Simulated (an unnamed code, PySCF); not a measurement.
Reaction (SMILES): CC[O][GeH3] → CC[O][GeH2-] + H+
Each molecule is optimised on its own at B3LYP-D3(BJ)/def2-TZVP (unnamed code), one conformer each, not searched for the lowest.

Wanted: gas-phase deprotonation energy (0 K, with B3LYP-D3(BJ) harmonic zero-point energies from PySCF), in kJ/mol. Cores are frozen in the correlated levels unless marked. Spin-orbit coupling is left out. The frozen core is the preceding noble-gas configuration, with the filled d and f shells of earlier blocks. Non-relativistic. Anions need diffuse functions: aug- sets have them; def2-D sets add few; the other sets have none. Basis-set limits of correlation are two-point, X^-3; Hartree-Fock from the larger set.

| level | program | gas-phase deprotonation energy (kJ/mol) | minus last row |
|---|---|---|---|
| HF/aug-cc-pVTZ | unnamed code | 1517.1 | 30.3 |
| revPBE-D3(BJ)/def2-TZVPD | unnamed code + dftd3 | 1472.9 | -13.9 |
| PBE0-D3(BJ)/def2-TZVP | unnamed code + dftd3 | 1490.3 | 3.5 |
| PBE0/def2-TZVP | unnamed code | 1489.6 | 2.8 |
| BHLYP-D3(BJ)/def2-TZVPD | unnamed code + dftd3 | 1494.6 | 7.8 |
| BHLYP-D4/def2-TZVPD | unnamed code + dftd4 | 1490.3 | 3.5 |
| B2PLYP-D3(BJ)/def2-TZVPD | unnamed code + dftd3 | 1479.3 | -7.5 |
| B2PLYP/def2-TZVPD | unnamed code | 1478.7 | -8.1 |
| RPA@PBE/cc-pVTZ | unnamed code | 1513.9 | 27.1 |
| MP2/aug-cc-pVDZ | unnamed code | 1474.6 | -12.2 |
| MP2/cc-pVTZ | unnamed code | 1501.2 | 14.4 |
| SCS-MP2/aug-cc-pVTZ | unnamed code | 1495.8 | 9.0 |
| CCSD/cc-pVDZ | unnamed code | 1515.1 | 28.3 |
| CCSD(T)/aug-cc-pVDZ | unnamed code | 1473.1 | -13.7 |
| CCSD(T)/CBS(aug-cc-pVTZ,aug-cc-pVQZ) | unnamed code | 1486.8 | 0.0 |
